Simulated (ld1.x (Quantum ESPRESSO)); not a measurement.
**Configuration tests for curium (Cm) (ultrasoft)**

```
Element                 : Cm
Generator               : ld1.x (Quantum ESPRESSO) 7.5
Type                    : ultrasoft
Functional              : PBE
Relativity              : scalar-relativistic
Frozen core             : [Xe] 4f14 5d10
Valence charge          : 18
Reference configuration : 5f7 6s2 6p6 6d2 7s1 7p0
Partial waves           : 6s (bound): rcut 1.70, rcutus 2.05 bohr; 7s (bound): rcut 1.70, rcutus 2.05 bohr; 6p (bound): rcut 2.20, rcutus 2.55 bohr; 7p (bound, empty): rcut 2.20, rcutus 2.55 bohr; 6d (bound): rcut 3.40, rcutus 3.75 bohr; 6d channel at 0.4 Ry: rcut 3.40, rcutus 3.75 bohr; 5f (bound): rcut 1.25, rcutus 1.40 bohr; 5f channel at 3.25 Ry: rcut 1.25, rcutus 1.40 bohr
Local potential         : all-electron potential smoothed inside 2.95 bohr (lloc = -1)
Core correction         : a·sin(br)/r model core inside 1.05 bohr
Augmentation charge     : PSQ, inside the norm-conserving radii
```

Energies are relative to the spin-unpolarised reference configuration 5f7 6s2 6p6 6d2 7s1 7p0; without spin polarisation the order of configurations can differ from experiment.

| valence configuration | charge | ΔE all-electron (eV) | error AE − PS (meV) |
| --- | --- | --- | --- |
| 5f7 6s2 6p6 6d1 7s2 7p0 | 0 | -2.576 | -38 |
| 5f7 6s2 6p6 6d1 7s1 7p0 | +1 | 4.566 | -11 |
| 5f7 6s2 6p6 6d1 7s0 7p0 | +2 | 17.398 | -40 |
| 5f6 6s2 6p6 6d2 7s1 7p0 | +1 | 11.390 | -46 |
| 5f7 6s1 6p6 6d1 7s2 7p0 | +1 | 58.769 | -224 |
| 5f6 6s2 6p6 6d2 7s2 7p0 | 0 | 3.724 | -236 |
| 5f8 6s2 6p6 6d0 7s1 7p0 | +1 | 0.437 | +143 |

Levels in the configuration 5f7 6s2 6p6 6d1 7s1 7p0:

| level | all-electron (eV) | pseudo (eV) |
| --- | --- | --- |
| 5f | -13.214 | -13.382 |
| 6s | -62.487 | -62.574 |
| 6p | -32.377 | -32.436 |
| 6d | -7.830 | -7.864 |
| 7s | -9.887 | -9.868 |

The calculation behind this needed 2.9 s of wall time on one thread (processor not recorded).
